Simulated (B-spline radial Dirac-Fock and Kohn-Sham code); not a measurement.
Core and valence levels of Rn⁶⁺

System: the Rn⁶⁺ ion, 1s2 2s2 2p6 3s2 3p6 3d10 4s2 4p6 4d10 4f14 5s2 5p6 5d10 6s2, inside a Watson sphere of charge -6 and radius 2.4 Å (a model of the Madelung potential; inside it an electron's potential energy is raised by 36.0 eV); nuclear rms radius 5.6915 fm (A = 222).

Model: multi-electron Dirac-Fock with separately optimised hole states, Breit and Lamb-shift corrections added in first order. Program: a radial B-spline solver. Correlation energy is missing from these numbers. Energies are counted from the vacuum level.

All terms are in eV, carry their sign (relaxation lowers the binding energy) and add up to the binding energy; ⟨r⟩ is the mean radius of the orbital in the initial state.

```tsv
subshell	−ε (Koopmans)	relaxation	Gaunt	retardation	self-energy	vacuum polarisation	binding energy	⟨r⟩ (bohr)
1s	99115.7	-96.06	-419.85	39.94	-261.10	59.32	98438.0	0.015
2s	18234.5	-56.55	-49.14	3.69	-40.82	8.84	18100.5	0.062
2p1/2	17514.3	-61.90	-83.63	8.41	-2.31	0.78	17375.6	0.051
2p3/2	14759.7	-57.01	-54.71	12.53	-3.56	-0.28	14656.7	0.060
3s	4574.9	-30.64	-9.34	0.67	-9.54	2.04	4528.1	0.162
3p1/2	4250.1	-32.06	-16.14	1.36	-0.76	0.19	4202.7	0.153
3p3/2	3619.8	-29.37	-10.12	2.46	-0.91	-0.09	3581.7	0.170
3d3/2	3098.4	-32.79	-7.14	0.67	0.65	-0.10	3059.7	0.148
3d5/2	2967.5	-31.87	-4.93	0.74	0.31	-0.09	2931.7	0.153
4s	1159.2	-12.21	-2.01	0.14	-2.45	0.53	1143.2	0.356
4p1/2	1015.0	-12.28	-3.58	0.29	-0.14	0.04	999.3	0.356
4p3/2	854.5	-10.83	-2.00	0.56	-0.18	-0.03	842.0	0.390
4d3/2	621.3	-10.90	-1.04	0.08	0.19	-0.03	609.6	0.391
4d5/2	591.1	-10.46	-0.54	0.10	0.12	-0.03	580.3	0.402
4f5/2	285.1	-10.84	0.19	-0.08	0.16	-0.02	274.5	0.403
4f7/2	277.9	-10.60	0.41	-0.08	0.13	-0.02	267.7	0.409
5s	262.9	-2.91	-0.37	0.02	-0.53	0.11	259.2	0.775
5p1/2	208.2	-2.69	-0.65	0.05	0.00	0.00	204.9	0.818
5p3/2	174.6	-2.17	-0.32	0.10	-0.01	-0.01	172.2	0.895
5d3/2	92.81	-1.66	-0.07	0.00	0.05	-0.01	91.12	1.033
5d5/2	88.09	-1.51	0.00	0.01	0.04	-0.01	86.61	1.065
6s	52.68	-0.30	-0.07	0.00	-0.11	0.02	52.23	1.706
```

For the deepest level, K (1s), the Breit terms make up -0.386 % of the binding energy, QED -0.205 % and orbital relaxation -0.098 %.

Values without a named source are computed, but for edge energies of neutral atoms, which are taken from tables.
